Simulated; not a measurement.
Q: The table gives one normalised radial function P(r) = r R(r) of Fm in [Rn] 5f12 7s2 (r in bohr). Method: scalar-relativistic Kohn-Sham, LDA (Slater exchange, VWN5 correlation), spin-unpolarised, spherical densities, finite nucleus; Fermi nuclear charge, rms radius 5.89 fm (estimated from 0.836 A^(1/3) + 0.57 fm); hard spherical wall at 2 bohr; computed with a radial shooting solver on a logarithmic mesh with Libxc functionals.

r,P
0.0009694,0.0000
0.001111,0.0000
0.001262,0.0001
0.001446,0.0001
0.001644,0.0001
0.001868,0.0001
0.00214,0.0002
0.002432,0.0003
0.002787,0.0004
0.003167,0.0006
0.003629,0.0008
0.004124,0.0011
0.004725,0.0016
0.00537,0.0023
0.006104,0.0032
0.006993,0.0045
0.007948,0.0062
0.009106,0.0087
0.01035,0.0119
0.01186,0.0166
0.01348,0.0225
0.01544,0.0310
0.01755,0.0416
0.01994,0.0552
0.02285,0.0738
0.02597,0.0959
0.02975,0.1248
0.03381,0.1572
0.03874,0.1968
0.04403,0.2377
0.05045,0.2823
0.05733,0.3211
0.06516,0.3512
0.07466,0.3658
0.08485,0.3549
0.09721,0.3085
0.1105,0.2269
0.1266,0.0998
0.1439,-0.0499
0.1648,-0.2220
0.1873,-0.3699
0.2129,-0.4731
0.2439,-0.5011
0.2772,-0.4295
0.3176,-0.2468
0.361,0.0041
0.4136,0.3055
0.4701,0.5605
0.5386,0.7313
0.6121,0.7482
0.6957,0.6051
0.797,0.2928
0.9059,-0.1057
1.038,-0.5643
1.18,-0.9422
1.351,-1.1784
1.536,-1.1370
1.76,-0.7199
2,0.0000

Which n and l does it have? It may be an empty orbital.

A: n = 6, l = 2: the number of nodes gives n - l - 1 = 3, the rise at small r (about r^(l+1), flatter next to the nucleus through relativity) gives l, and the extent must fit the shell. The curve is that of 6d. 6d (empty): eigenvalue 107.20 eV, 3 radial nodes at r = 0.138, 0.360, 0.877 bohr, <r> = 1.26 bohr, 90 % of the charge inside 1.68 bohr.

Run time: the run behind this took 0.15 s of wall time on one thread of Arm Neoverse V2. The host was shared with other jobs, which can slow a run.
